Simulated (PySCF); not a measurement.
This PySCF input asks for the NMR shieldings of `O=C(C=C)[Si@@H](F)CCC`, C₆H₁₁FOSi; the geometry comes from GFN2-xTB.

```python
import basis_set_exchange as bse
import numpy as np
from pyscf import gto, dft
from pyscf.prop import nmr

atoms = """
C     4.284622   -0.399544   -0.091225
C     3.080230    0.151367   -0.188276
C     1.885587   -0.485831    0.406367
O     1.946013   -1.569930    0.959045
Si    0.210750    0.453970    0.313423
F     0.418130    1.666697   -0.749157
C    -1.137122   -0.702049   -0.350420
C    -2.461313   -0.013493   -0.693028
C    -3.166300    0.546344    0.534230
H     5.168310    0.051446   -0.510422
H     4.406316   -1.337844    0.427050
H     2.918253    1.089627   -0.697148
H    -0.044168    1.139154    1.573166
H    -0.762634   -1.197811   -1.251366
H    -1.324606   -1.495385    0.375202
H    -3.119069   -0.738508   -1.179900
H    -2.275664    0.794203   -1.403518
H    -2.577552    1.340986    0.985583
H    -3.317134   -0.234778    1.276154
H    -4.137797    0.952058    0.261204
"""
names = dict.fromkeys(["C", "O", "Si", "F", "H"], "pcSseg-1")
basis = {el: gto.basis.parse(bse.get_basis(n, elements=[el], fmt="nwchem")) for el, n in names.items()}
mol = gto.M(atom=atoms, basis=basis, charge=0, verbose=0)
mf = dft.RKS(mol, xc="PBE0")
mf.grids.level = 2
mf.grids.alignment = dft.numint.BLKSIZE   # the property module wants whole blocks of grid points
mf.conv_tol = 1e-9
mf.kernel()

calc = nmr.RKS(mf)   # GIAO
C = mf.mo_coeff
Co = C[:, mf.mo_occ > 0]
resp = mf.gen_response(singlet=True, hermi=2)
def vind(x):   # induced exchange potential for any number of trial vectors
    d = np.einsum("pi,xij,qj->xpq", C, 2 * x.reshape(-1, C.shape[1], Co.shape[1]), Co, optimize=True)
    return np.einsum("xpq,pi,qj->xij", resp(d - d.transpose(0, 2, 1)), C, Co, optimize=True).ravel()
mo1, _ = nmr.rhf.solve_mo1(calc, with_cphf=vind)
sigma = calc.kernel(mo1)
for i, s in enumerate(sigma):   # ppm
    print("%2d %-2s %9.2f" % (i, mol.atom_pure_symbol(i), np.trace(s) / 3))
```

Task: Give the expected output.

Result: 
```
 0 C      53.80
 1 C      47.69
 2 C     -49.12
 3 O    -468.51
 4 Si    362.25
 5 F     390.59
 6 C     167.37
 7 C     167.25
 8 C     169.31
 9 H      25.86
10 H      25.10
11 H      24.24
12 H      26.53
13 H      30.32
14 H      30.92
15 H      29.91
16 H      29.99
17 H      30.47
18 H      30.88
19 H      30.39
```

These numbers come from an equivalent density-fitted implementation of the same equations, which agrees with the script to about 0.01 ppm for H and up to a few tenths of a ppm for heavy atoms, so last digits may differ.

Task: Turn these shieldings into chemical shifts. Referencing at the same level of theory: 13C (σ = 186.93 ppm) and 29Si (σ = 349.16 ppm) and 1H (σ = 31.72 ppm) vs TMS; 17O (σ = 336.08 ppm) against H2O; CFCl3 for 19F (σ = 170.95 ppm).

Result: Averaging equivalent atoms: C 2: 236.0; C 1: 139.2; C 0: 133.1; C 7: 19.7; C 6: 19.6; C 8: 17.6; O 3: 804.6; Si 4: -13.1; F 5: -219.6; H 11: 7.48; H 10: 6.61; H 9: 5.86; H 12: 5.18; H 15: 1.81; H 16: 1.73; H 13: 1.40; H 17/18/19: 1.14; H 14: 0.80 ppm. Unscaled 19F shifts against computed CFCl3 carry errors that often reach 10 to 50 ppm. Unscaled 17O shifts of doubly bonded oxygen tend to come out too high, by tens of ppm or more. Experimental scales use liquid or dissolved standards, which lie at an offset from isolated H2O (liquid H2O: subtract about 36 ppm).

Size and cost of the density-fitted run: 215 basis functions, 86 s wall time on 1 thread of an Arm Neoverse N1, shared host; peak memory 0.99 GiB.
